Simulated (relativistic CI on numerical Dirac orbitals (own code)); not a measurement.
**Electric-dipole lines of At³¹⁺**

Calculated at this level of theory: Dirac-Coulomb-Breit CI, KLI orbitals optimised for each configuration, model QED (radiative potential, 1s self-energy scaled to tabulated hydrogen-like ionisation energies), unscaled Slater integrals (own radial code, finite nucleus).

Configuration list (outside the closed core [Ar] 3d10): 4s2 4p6 4d10 4f8, 4s2 4p6 4d10 4f7 5s, 4s2 4p6 4d9 4f9, 4s2 4p6 4d10 4f6 5s2, 4s2 4p6 4d10 4f7 5p, 4s2 4p5 4d10 4f9, 4s 4p6 4d10 4f9, 4s2 4p6 4d10 4f7 6s, 4p6 4d10 4f10, 4s2 4p6 4d10 4f7 7s, 4s 4p6 4d10 4f7 5s2, 4s 4p6 4d10 4f8 5s. Levels of other configurations are missing.

| λ vac (nm) | Lower | Upper | A (s⁻¹) | E lower (eV) | E upper (eV) |
| --- | --- | --- | --- | --- | --- |
| 6.5547 | 4s2 4p6 4d10 4f8 7F_6 [1] | 4s2 4p6 4d10 4f7 5s 5L°_7 [354] | 8.52e+05 | 0.000 | 189.152 |
| 6.6379 | 4s2 4p6 4d10 4f8 7F_6 [1] | 4s2 4p6 4d10 4f7 5s 7I°_7 [335] | 1.67e+06 | 0.000 | 186.784 |
| 6.7100 | 4s2 4p6 4d10 4f8 7F_6 [1] | 4s2 4p6 4d10 4f7 5s 7D°_5 [323] | 1.89e+06 | 0.000 | 184.777 |
| 6.7977 | 4s2 4p6 4d10 4f8 7F_6 [8] | 4s2 4p6 4d10 4f7 5s 5I°_7 [360] | 2.52e+06 | 7.510 | 189.901 |
| 6.8455 | 4s2 4p6 4d10 4f8 5L_9 [15] | 4s2 4p6 4d10 4f7 5s 5M°_9 [400] | 1.41e+06 | 12.307 | 193.424 |
| 6.8500 | 4s2 4p6 4d10 4f8 7F_6 [1] | 4s2 4p6 4d10 4f7 5s 7I°_5 [311] | 2.42e+06 | 0.000 | 180.999 |
| 6.8591 | 4s2 4p6 4d10 4f8 7F_5 [3] | 4s2 4p6 4d10 4f7 5s 7D°_5 [323] | 1.11e+06 | 4.019 | 184.777 |
| 6.9418 | 4s2 4p6 4d10 4f8 7F_3 [5] | 4s2 4p6 4d10 4f7 5s 7G°_3 [320] | 2.97e+06 | 5.481 | 184.087 |
| 6.9420 | 4s2 4p6 4d10 4f8 7F_6 [1] | 4s2 4p6 4d10 4f7 5s 7I°_5 [302] | 1.43e+06 | 0.000 | 178.601 |
| 7.0322 | 4s2 4p6 4d10 4f8 7F_5 [3] | 4s2 4p6 4d10 4f7 5s 3H°_4 [307] | 1.34e+06 | 4.019 | 180.328 |
| 7.0724 | 4s2 4p6 4d10 4f8 5K_8 [32] | 4s2 4p6 4d10 4f7 5s 5K°_8 [387] | 3.21e+06 | 17.207 | 192.513 |
| 7.2253 | 4s2 4p6 4d10 4f8 3M_10 [61] | 4s2 4p6 4d10 4f7 5s 5L°_10 [394] | 3.49e+06 | 21.536 | 193.134 |
| 7.2264 | 4s2 4p6 4d10 4f8 5H_5 [13] | 4s2 4p6 4d10 4f7 5s 5I°_6 [316] | 2.07e+06 | 11.596 | 183.168 |
| 7.2801 | 4s2 4p6 4d10 4f8 7F_5 [3] | 4s2 4p6 4d10 4f7 5s 9S°_4 [298] | 2.18e+06 | 4.019 | 174.324 |
| 7.2898 | 4s2 4p6 4d10 4f8 5G_5 [20] | 4s2 4p6 4d10 4f7 5s 5D°_4 [317] | 4.92e+06 | 13.692 | 183.770 |
| 7.2908 | 4s2 4p6 4d10 4f8 5L_9 [15] | 4s2 4p6 4d10 4f7 5s 5I°_8 [314] | 1.82e+06 | 12.307 | 182.363 |
| 7.2975 | 4s2 4p6 4d10 4f8 5G_6 [31] | 4s2 4p6 4d10 4f7 5s 5F°_5 [336] | 4.19e+06 | 16.945 | 186.843 |
| 7.3183 | 4s2 4p6 4d10 4f8 5I_7 [22] | 4s2 4p6 4d10 4f7 5s 5I°_7 [319] | 2.44e+06 | 14.526 | 183.942 |
| 7.4360 | 4s2 4p6 4d10 4f8 5K_8 [32] | 4s2 4p6 4d10 4f7 5s 5I°_7 [319] | 3.12e+06 | 17.207 | 183.942 |
| 7.5172 | 4s2 4p6 4d10 4f8 5L_9 [36] | 4s2 4p6 4d10 4f7 5s 5I°_8 [314] | 2.53e+06 | 17.428 | 182.363 |

Terms are leading LS components. Brackets give the number of a level in order of energy, since labels repeat. The list gives strong lines, with weight on those to low levels, without lines whose two gauges differ by over a factor of 2.5, among the lowest 400 of 9835 levels, so that lines to higher ones, which can be the strongest, are missing. Levels whose partners in the same complex of configurations lie outside the list can be far off, and so can their lines. Rates are taken at the computed energies, electric ones in the length gauge.

At this charge energies of transitions that change n are usually good to better than 1 %, and those within a shell (Δn = 0) to a few per cent. Terms inside the open d or f shell come out 10 to 20 % too wide with unscaled integrals.

LS names give the leading component of a level, which can be under half, so a name can repeat, a term be missing and a line seem to break the LS rules.

The calculation behind this took 8.1 s of wall time on one thread (processor not recorded).
